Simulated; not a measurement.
Species: Am LXXIII. Configuration: [Ar] 3d5.

Method: Dirac Kohn-Sham, PBE, spin-unpolarised, spherical densities, point nucleus; open shells are shared between the two j in proportion to 2j + 1; computed with a radial shooting solver on a logarithmic mesh with Libxc functionals.

Energy parts (eV):
| part | energy |
|---|---|
| total | -675632.86 |
| kinetic | 876393.51 |
| electron-nucleus | -1622813.53 |
| Hartree | 78815.12 |
| exchange-correlation | -8027.96 |

Orbitals (lengths in bohr, moments of r in powers of bohr; r(max) is where P^2 peaks; r(90%) holds 90 % of the orbital's charge):
orbital  occ.  eigenvalue (eV)    r(max)      <r^2>  r(90%)       <r^4>
1s1/2       2        -130992.3  0.007637  0.0002381  0.0241   1.639e-07
2s1/2       2        -29202.40   0.04604   0.003455  0.0847  0.00002138
2p1/2       2        -28414.93   0.03256   0.002364  0.0732  0.00001209
2p3/2       4        -23868.96   0.04183   0.003496  0.0870  0.00002388
3s1/2       2        -11032.66    0.1276    0.02092   0.198   0.0006553
3p1/2       2        -10711.97    0.1176    0.01856   0.190   0.0005412
3p3/2       4        -9550.926    0.1345    0.02359   0.212   0.0008517
3d3/2       2        -9110.123    0.1022    0.01720   0.187   0.0005010
3d5/2       3        -8868.584    0.1067    0.01850   0.193   0.0005691

The highest occupied level is 3d5/2 at -8868.6 eV. For comparison, the ionisation energy in NIST's Atomic Spectra Database is 8950 eV (theoretical). In exact Kohn-Sham theory the highest level is minus the ionisation energy; the functional's error, spin-orbit coupling or QED terms that a run lacks, the filling of open shells and the uncertainty of a tabulated value can all part the two.

Beside tabulated values, note that spin-unpolarised runs miss the spin-polarisation part of the exchange energy of open shells.

The calculation behind this took 0.08 s (wall time) on one thread (processor not recorded).
